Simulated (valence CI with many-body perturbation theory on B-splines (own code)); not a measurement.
# Energy levels of Rn LXXIV

Method: relativistic CI+MBPT: three valence electrons over a frozen Dirac-Fock core [Ne], radial functions for each j: 11 s, 11 p, 10 d, 8 f, 5 g, 2 h, with the one-electron correlation potential Σ1, the two-electron term Σ2, the three-electron term Σ3, Breit, model QED; selected CI, second order for the rest, scaled by the run's own slope (own B-spline code, finite nucleus).

The last digits are not significant, and no measured levels were compared; by estimate large intervals hold to a few tenths of a per cent, small ones and those within an open d or f shell to about a per cent.

Levels 1 to 45 of 156, with energies above the lowest level, (3s^2 3p1/2) J=1/2. "Leading %" is the weight of the configuration and term that name the level; weights of strongly mixed levels are sums over their largest components and can fall short. In the jj column 3d3/2^4 stands for four electrons in 3d with j = 3/2. Lifetimes count E1, E2, E3, M1 and M2 decay at the calculated energies, and are blank where another channel may lead or the interval is too uncertain; long ones can be off by a factor of two.

```
No.  Configuration  Term    J  E (× 10³ cm⁻¹)  Leading %                 Leading jj   Second component  Lifetime
  1         3s2 3p   2P°  1/2            0.00        100         3s^2 3p1/2 (100 %)                             
  2         3s 3p2    4P  1/2          1739.5         49         3s 3p1/2^2 (100 %)     32 % 3s 3p2 2S   16.6 ps
  3         3s2 3p   2P°  3/2          6074.9         99          3s^2 3p3/2 (99 %)                       219 ps
  4         3s 3p2    4P  3/2          7505.3         87      3s 3p1/2 3p3/2 (99 %)     10 % 3s 3p2 2D   16.3 ps
  5         3s 3p2    2D  5/2          7688.1         63      3s 3p1/2 3p3/2 (99 %)     36 % 3s 3p2 4P   44.1 ps
  6         3s 3p2    2D  3/2          7870.8         43      3s 3p1/2 3p3/2 (75 %)     29 % 3s 3p2 2P    425 fs
  7         3s 3p2    2P  1/2          7986.3         68      3s 3p1/2 3p3/2 (99 %)     31 % 3s 3p2 4P   92.3 fs
  8         3s2 3d    2D  3/2          8383.6         74          3s^2 3d3/2 (74 %)     16 % 3s 3p2 2D   68.3 fs
  9       3s 3p 3d   4F°  3/2          9526.3         49      3s 3p1/2 3d3/2 (74 %)  13 % 3s 3p 3d 2D°   2.96 ps
 10         3s2 3d    2D  5/2          9599.6         98          3s^2 3d5/2 (98 %)                      1.65 ps
 11       3s 3p 3d   4F°  3/2          9665.7         28       3p1/2^2 3p3/2 (56 %)       27 % 3p3 2P°    629 fs
 12       3s 3p 3d   4F°  5/2          9741.7         39      3s 3p1/2 3d3/2 (99 %)  35 % 3s 3p 3d 2F°   24.2 ps
 13       3s 3p 3d   4D°  1/2           10010         54     3s 3p1/2 3d3/2 (100 %)  39 % 3s 3p 3d 2P°    118 fs
 14       3s 3p 3d   4D°  3/2           10105         27      3s 3p1/2 3d3/2 (81 %)  22 % 3s 3p 3d 2P°   71.3 fs
 15       3s 3p 3d   4P°  5/2           11066         38     3s 3p1/2 3d5/2 (100 %)  32 % 3s 3p 3d 4D°   1.72 ps
 16       3s 3p 3d   4F°  7/2           11217         38     3s 3p1/2 3d5/2 (100 %)  38 % 3s 3p 3d 2F°   2.10 ps
 17       3s 3p 3d   2F°  5/2           11314         50      3s 3p1/2 3d5/2 (99 %)  23 % 3s 3p 3d 2D°   1.86 ps
 18       3s 3p 3d   2P°  3/2           11350         38      3s 3p1/2 3d5/2 (96 %)  32 % 3s 3p 3d 2D°    798 fs
 19         3p2 3d    2D  3/2           11663         42       3p1/2^2 3d3/2 (99 %)     33 % 3p2 3d 4F   4.62 ps
 20         3p2 3d    2D  5/2           13147         35       3p1/2^2 3d5/2 (99 %)     19 % 3p2 3d 4D   1.60 ps
 21         3s 3p2    4P  5/2           13688         63         3s 3p3/2^2 (100 %)     36 % 3s 3p2 2D    385 fs
 22         3s 3p2    2S  1/2           14058         67          3s 3p3/2^2 (99 %)     20 % 3s 3p2 4P    127 fs
 23         3s 3p2    2P  3/2           14127         59          3s 3p3/2^2 (99 %)     31 % 3s 3p2 2D   62.6 fs
 24            3p3   2D°  5/2           15556         58       3p1/2 3p3/2^2 (58 %)  16 % 3s 3p 3d 2D°    241 fs
 25            3p3   4S°  3/2           15626         48       3p1/2 3p3/2^2 (88 %)       40 % 3p3 2D°   89.3 fs
 26            3p3   2P°  1/2           15784         58       3p1/2 3p3/2^2 (58 %)  28 % 3s 3p 3d 4P°    115 fs
 27       3s 3p 3d   4D°  3/2           15821         42      3s 3p3/2 3d3/2 (93 %)  30 % 3s 3p 3d 4P°    106 fs
 28       3s 3p 3d   4P°  1/2           15846         55      3s 3p3/2 3d3/2 (76 %)       22 % 3p3 2P°    144 fs
 29       3s 3p 3d   2F°  7/2           15889         44      3s 3p3/2 3d3/2 (98 %)  42 % 3s 3p 3d 4F°    165 fs
 30       3s 3p 3d   4D°  5/2           15891         30      3s 3p3/2 3d3/2 (71 %)       26 % 3p3 2D°   81.6 fs
 31       3s 3p 3d   2D°  3/2           16182         58      3s 3p3/2 3d3/2 (92 %)  18 % 3s 3p 3d 4P°   57.3 fs
 32       3s 3p 3d   2F°  5/2           16290         61      3s 3p3/2 3d3/2 (87 %)       12 % 3p3 2D°   49.2 fs
 33       3s 3p 3d   2P°  1/2           16358         58      3s 3p3/2 3d3/2 (81 %)  20 % 3s 3p 3d 4D°   44.8 fs
 34       3s 3p 3d   4F°  9/2           16941        100     3s 3p3/2 3d5/2 (100 %)                       507 ps
 35       3s 3p 3d   2D°  5/2           17158         45      3s 3p3/2 3d5/2 (99 %)  39 % 3s 3p 3d 4P°    464 fs
 36       3s 3p 3d   2F°  7/2           17233         48      3s 3p3/2 3d5/2 (98 %)  43 % 3s 3p 3d 4D°    878 fs
 37       3s 3p 3d   2D°  3/2           17276         44      3s 3p3/2 3d5/2 (96 %)  37 % 3s 3p 3d 2P°    523 fs
 38       3s 3p 3d   2F°  7/2           17433         70     3s 3p3/2 3d5/2 (100 %)  19 % 3s 3p 3d 4D°    104 fs
 39         3p2 3d    2F  5/2           17468         47   3p1/2 3p3/2 3d3/2 (90 %)     35 % 3p2 3d 4F    243 fs
 40       3s 3p 3d   2P°  1/2           17509         83      3s 3p3/2 3d5/2 (97 %)   8 % 3s 3p 3d 4D°    711 fs
 41         3p2 3d    4F  3/2           17550         41   3p1/2 3p3/2 3d3/2 (98 %)     25 % 3p2 3d 4D    140 fs
 42         3p2 3d    4D  1/2           17579         80  3p1/2 3p3/2 3d3/2 (100 %)     16 % 3p2 3d 2P    123 fs
 43       3s 3p 3d   2P°  3/2           17623         74      3s 3p3/2 3d5/2 (99 %)  10 % 3s 3p 3d 4P°   93.7 fs
 44         3p2 3d    2G  7/2           17629         55   3p1/2 3p3/2 3d3/2 (98 %)     25 % 3p2 3d 2F    146 fs
 45       3s 3p 3d   2D°  5/2           17641         62      3s 3p3/2 3d5/2 (97 %)  22 % 3s 3p 3d 2F°   96.7 fs
```

The ionisation energy to 3s2 1S_0 of the next ion comes out as 9781.3 eV (NIST: 9780 ± 90 eV (theoretical)). All 156 levels together are meant to be complete up to 38520 × 10³ cm⁻¹.

Cost: a run of the calculation behind this took 37 s of wall time on one thread of AMD EPYC 9B45 (Zen 5). The host was shared with other jobs, which can slow a run.
